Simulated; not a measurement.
A run for the program: SC-NEVPT2 on CASSCF(2,2)/cc-pVDZ on BH6N (SMILES B.N), a point of a bond scan (R = 3.262 Å).

Input:
```yaml
crystal:
  periodic: [false, false, false]
  atoms:
    - {symbol: B, position_ang: [0.24110658, 0.71646625, 0.54143343]}
    - {symbol: H, position_ang: [2.45355262, -0.49833206, 2.60801038]}
    - {symbol: H, position_ang: [0.69017431, 1.54276761, -0.21704457]}
    - {symbol: H, position_ang: [-0.78508878, 1.06009332, 1.07861883]}
    - {symbol: N, position_ang: [-0.18885986, -0.56121119, -0.42410721]}
    - {symbol: H, position_ang: [-0.58238584, -1.31760815, 0.12826495]}
    - {symbol: H, position_ang: [0.61665346, -0.92530833, -0.92480236]}
    - {symbol: H, position_ang: [-0.88339810, -0.28033829, -1.11028583]}
basis:
  gaussian:
    orbitals: cc-pVDZ
    pivot_positions_ang: [[0.24110658, 0.71646625, 0.54143343], [2.45355262, -0.49833206, 2.60801038], [0.69017431, 1.54276761, -0.21704457], [-0.78508878, 1.06009332, 1.07861883], [-0.18885986, -0.56121119, -0.42410721], [-0.58238584, -1.31760815, 0.12826495], [0.61665346, -0.92530833, -0.92480236], [-0.88339810, -0.28033829, -1.11028583]]
magnetization: {spin_polarized: false}
correlation: {method: sc_nevpt2, electrons: outside_noble_gas, active_space: {window: {electrons: 2, orbitals: 2}}}
output: {orbitals: {seedname: ./end}}
```

The head of its log:

```
WARN dft: RAYON_NUM_THREADS=1 ignored (pool sized by the plan → 1); use --threads N
Functional definition: HF
integrals: 0.01 GiB planned
623 factors; integrals over basis functions are off by at most 3.8e-4 eV
mean field: 0.09 GiB planned
mean field evaluation 1: about -2240.6496 eV, gradient 2.2e1 eV
mean field evaluation 2: about -2240.6494 eV, gradient 2.2e1 eV
mean field evaluation 4: about -2242.7772 eV, gradient 2.4e0 eV
mean field evaluation 8: about -2242.8023 eV, gradient 7.5e-5 eV
mean field -2242.80230455 eV, -82.4214644662 hartree, gradient 1.7e-6 eV, S^2 0.000000; 0 other end points of the search recorded, 0 dependent functions left out; unrestricted orbitals would lower it
reference -2242.80230455 eV, -82.4214644662 hartree; 9, 9 occupied and 49, 49 virtual orbitals, 623 factors
```

**Question.** What total energy does the run end on?

**Answer.** -82.7679 hartree.
